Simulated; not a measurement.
Values are calculated unless marked as measured or tabulated.
Species: Cr2+. Configuration: [Ne] 3s2 3p4 3d4 4p2 (not the ground configuration).

Level of theory: non-relativistic Kohn-Sham, PBE, spin-unpolarised, spherical densities, point nucleus (a radial shooting solver on a logarithmic mesh with Libxc functionals).

Energy parts (eV):
| part | energy |
|---|---|
| total | -28268.468 |
| kinetic | 28246.291 |
| electron-nucleus | -66346.570 |
| Hartree | 11103.122 |
| exchange-correlation | -1271.311 |

Orbitals (lengths in bohr, moments of r in powers of bohr; r(90%) holds 90 % of the orbital's charge):
orbital,occ.,eigenvalue (eV),<r>,<r^4>,r(90%)
1s,2,-5882.180,0.06418,0.00007801,0.114
2s,2,-702.3306,0.2957,0.01862,0.458
2p,6,-603.9170,0.2605,0.01421,0.427
3s,2,-111.7417,0.8827,1.268,1.31
3p,4,-83.6833,0.9204,1.651,1.40
3d,4,-38.7250,1.035,3.733,1.70
4s,0,-24.1940,2.431,66.20,3.53
4p,2,-18.0919,2.777,115.5,4.06
4d,0,-9.9083,3.807,425.8,5.65

The highest occupied level is 4p at -18.092 eV. The configuration is held as typed, so some empty levels lie below it. The density falls to 0.001 e/bohr^3 at r = 4.24 bohr. Virial ratio -V/T = 2.00079. Summed over all electrons, <r^2> = 29.23 bohr^2, which gives a Langevin (diamagnetic) susceptibility term of -23.2 x 10^-6 cm^3/mol.

Cost: the calculation behind this took 0.08 s of wall time on one thread (processor not recorded).
